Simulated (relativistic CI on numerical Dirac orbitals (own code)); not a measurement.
## Forbidden transitions in At48+

These numbers are calculated, not measured: Dirac-Coulomb-Breit CI, separate exchange-only KLI orbitals for each configuration, a model potential for QED, unscaled Slater integrals (own radial code, finite nucleus).

Configuration list (outside the closed core [Ar] 3d10): 4s²4p⁶4d, 4s²4p⁶4f, 4s²4p⁵4d², 4s²4p⁵4d4f, 4s4p⁶4d², 4s4p⁶4d4f, 4s²4p⁶5s, 4s²4p⁶5p, 4s²4p⁶5d, 4p⁶4d²4f, 4s²4p⁵4d5s, 4s²4p⁶5f, 4s²4p⁵4d5p, 4s4p⁶4f5s, 4s²4p⁶5g, 4s²4p⁵4d5d, 4s4p⁶4d5s, 4p⁶4d³, 4p⁵4d⁴, 4p⁵4d³4f, 4p⁶4d4f², 4p⁶4f³, 4p⁵4d²4f², 4p⁵4d4f³, 4p⁶4f²5s, 4s4p⁶4f², 4s4p⁵4f³, 4s4p⁶4f5p, 4s4p⁵4f²5p, 4p⁶4f²5p. Double excitations out of closed p, d and f shells are left out; levels of such configurations are missing from the list, as are those of other unlisted configurations, and high levels can miss mixing partners. These lack a partner that the ground configuration has and come out too high: 4s²4p⁵4d5s, 4s²4p⁵4d5p, 4s²4p⁵4d5d, 4s²4p⁶5d, 4s²4p⁶5f.

```
λ vac (Å)                   Lower                    Upper  Type   A (s⁻¹)  log gf
   15.634    4s²4p⁵4d² ⁴D°3/2 [3]  4s²4p⁵4d5s ²F°7/2 [224]    E2  4.05e+08   -3.93
   15.666    4s²4p⁵4d² ⁴D°5/2 [8]  4s²4p⁵4d5s ⁴F°9/2 [228]    E2  5.89e+08   -3.66
   15.722    4s²4p⁵4d² ⁴F°5/2 [5]  4s²4p⁵4d5s ²F°7/2 [224]    E2  9.29e+08   -3.56
   15.739    4s²4p⁵4d² ⁴G°9/2 [9]  4s²4p⁵4d5s ⁴F°9/2 [228]    E2  1.04e+09   -3.41
   15.752      4s²4p⁶4d ²D3/2 [1]     4s²4p⁶5s ²S1/2 [179]    E2  3.65e+09   -3.57
   15.757   4s²4p⁵4d² ⁴F°7/2 [10]  4s²4p⁵4d5s ⁴F°9/2 [228]    E2  1.06e+09   -3.40
   15.757    4s²4p⁵4d² ²G°7/2 [6]  4s²4p⁵4d5s ²F°7/2 [224]    E2  1.64e+09   -3.31
   15.821   4s²4p⁵4d² ⁴P°5/2 [12]  4s²4p⁵4d5s ⁴F°9/2 [228]    E2  3.79e+08   -3.85
   15.850  4s²4p⁵4d² ²H°11/2 [13]  4s²4p⁵4d5s ⁴F°9/2 [228]    E2  1.04e+09   -3.41
   15.963    4s²4p⁵4d² ²P°3/2 [7]  4s²4p⁵4d5s ²F°7/2 [224]    E2  5.28e+08   -3.79
   16.472    4s²4p⁵4d² ⁴G°9/2 [9]  4s²4p⁵4d5s ²F°7/2 [224]    E2  8.23e+08   -3.57
   16.585  4s²4p⁵4d² ⁴G°11/2 [23]  4s²4p⁵4d5s ⁴F°9/2 [228]    E2  2.02e+09   -3.08
   16.593  4s²4p⁵4d² ²H°11/2 [13]  4s²4p⁵4d5s ²F°7/2 [224]    E2  2.38e+09   -3.10
   16.601      4s²4p⁶4d ²D5/2 [2]     4s²4p⁶5s ²S1/2 [179]    E2  5.16e+09   -3.37
   16.615   4s²4p⁵4d² ²G°7/2 [14]  4s²4p⁵4d5s ²F°7/2 [224]    E2  5.75e+08   -3.72
   16.617   4s²4p⁵4d² ²F°7/2 [24]  4s²4p⁵4d5s ⁴F°9/2 [228]    E2  2.51e+08   -3.98
   16.723   4s²4p⁵4d² ⁴F°9/2 [26]  4s²4p⁵4d5s ⁴F°9/2 [228]    E2  3.86e+08   -3.79
   16.820   4s²4p⁵4d² ²G°9/2 [19]  4s²4p⁵4d5s ²F°7/2 [224]    E2  5.74e+08   -3.71
   21.329    4s4p⁶4d² ²G9/2 [130]      4p⁶4d³ ²H11/2 [303]    E2  6.55e+08   -3.27
   21.656    4s4p⁶4d² ²F5/2 [131]       4p⁶4d³ ⁴F9/2 [299]    E2  5.08e+08   -3.45
```

Terms are leading LS components. Brackets give the number of a level in order of energy, since labels repeat. The list gives strong lines, with weight on those to low levels, among the lowest 400 of 8280 levels, so that lines to higher ones, which can be the strongest, are missing. Levels whose partners in the same complex of configurations lie outside the list can be far off, and so can their lines. Rates are taken at the computed energies, electric ones in the length gauge.

At this charge energies of transitions that change n are usually good to better than 1 %, and those within a shell (Δn = 0) to a few per cent.

LS names give the leading component of a level, which can be under half, so a name can repeat, a term be missing and a line seem to break the LS rules.

The calculation behind this needed 13 s (wall time) on one thread of Arm Neoverse V2. The host was shared with other jobs.
